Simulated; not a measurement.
All-electron atom: Ne II in [He] 2s2 2p5.

Calculated with a radial shooting solver on a logarithmic mesh with Libxc functionals: scalar-relativistic Kohn-Sham, PBE, spin-polarised, spherical densities, finite nucleus; open shells are filled with parallel spins first; Fermi nuclear charge, rms radius 3.0055 fm.

Energy parts (Ry):
total: -256.41213
kinetic: 256.41416
electron-nucleus: -606.84912
Hartree: 117.70772
exchange-correlation: -23.68487

Orbitals (lengths in bohr, moments of r in powers of bohr; r(90%) holds 90 % of the orbital's charge):
| orbital | occ. | eigenvalue (Ry) | r(90%) | <r> |
|---|---|---|---|---|
| 1s up | 1 | -62.74849 | 0.283 | 0.1580 |
| 1s down | 1 | -62.68378 | 0.282 | 0.1578 |
| 2s up | 1 | -4.15751 | 1.37 | 0.8605 |
| 2s down | 1 | -4.01024 | 1.39 | 0.8681 |
| 2p up | 3 | -2.44053 | 1.50 | 0.8757 |
| 2p down | 2 | -2.29166 | 1.54 | 0.8930 |

The highest occupied level is 2p down at -31.180 eV. The electron density at the nucleus is 650.8 e/bohr^3 (large components only).

Cost: the run behind this needed 0.12 s of wall time on one thread (processor not recorded).
